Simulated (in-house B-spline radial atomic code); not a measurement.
Orbital energies and mean radii along the 39-electron series, configuration [Kr] 4d3. The effective charge is n√(-2ε), a non-relativistic measure. Computed with a B-spline radial code for spherical atoms: Dirac-Hartree-Fock, average of the configuration, finite nuclei.

| ion | Z | energy of 4p1/2 (Eh) | mean radius of 4p1/2 (bohr) | energy of 4d3/2 (Eh) | mean radius of 4d3/2 (bohr) | effective charge of 4p1/2 |
| --- | --- | --- | --- | --- | --- | --- |
| Np54+ | 93 | -140.38 | 0.28495 | -119.86 | 0.29749 | 67.023 |
| Pu55+ | 94 | -145.32 | 0.28011 | -123.93 | 0.29289 | 68.193 |
| Am56+ | 95 | -150.37 | 0.27538 | -128.07 | 0.28842 | 69.368 |
| Cm57+ | 96 | -155.53 | 0.27076 | -132.28 | 0.28408 | 70.548 |
| Bk58+ | 97 | -160.81 | 0.26625 | -136.56 | 0.27986 | 71.734 |
| Cf59+ | 98 | -166.19 | 0.26184 | -140.91 | 0.27576 | 72.926 |
| Es60+ | 99 | -171.7 | 0.25753 | -145.34 | 0.27176 | 74.124 |
| Fm61+ | 100 | -177.32 | 0.2533 | -149.83 | 0.26787 | 75.328 |
| Md62+ | 101 | -183.07 | 0.24917 | -154.39 | 0.26408 | 76.539 |
| No63+ | 102 | -188.94 | 0.24512 | -159.03 | 0.26039 | 77.758 |
| Lr64+ | 103 | -194.95 | 0.24115 | -163.74 | 0.25679 | 78.983 |
| Rf65+ | 104 | -201.08 | 0.23726 | -168.52 | 0.25329 | 80.216 |
| Db66+ | 105 | -207.35 | 0.23345 | -173.37 | 0.24986 | 81.457 |
| Sg67+ | 106 | -213.76 | 0.2297 | -178.29 | 0.24653 | 82.706 |
| Bh68+ | 107 | -220.31 | 0.22602 | -183.29 | 0.24327 | 83.964 |
| Hs69+ | 108 | -227.01 | 0.2224 | -188.35 | 0.24009 | 85.231 |
| Mt70+ | 109 | -233.86 | 0.21885 | -193.49 | 0.23698 | 86.507 |
| Ds71+ | 110 | -240.86 | 0.21535 | -198.71 | 0.23394 | 87.793 |

(1) How does the screening of 4p1/2 change?

## Answers

(1) Z less the effective charge goes from 25.98 at Z = 93 to 22.21 at Z = 110; as the effective charge is taken from the energy by the non-relativistic formula, relativistic binding enters this too.

Cost: 18 timed runs behind this took 0.31 to 1.2 s of wall time each (median 0.7 s), on one thread (processor not recorded).
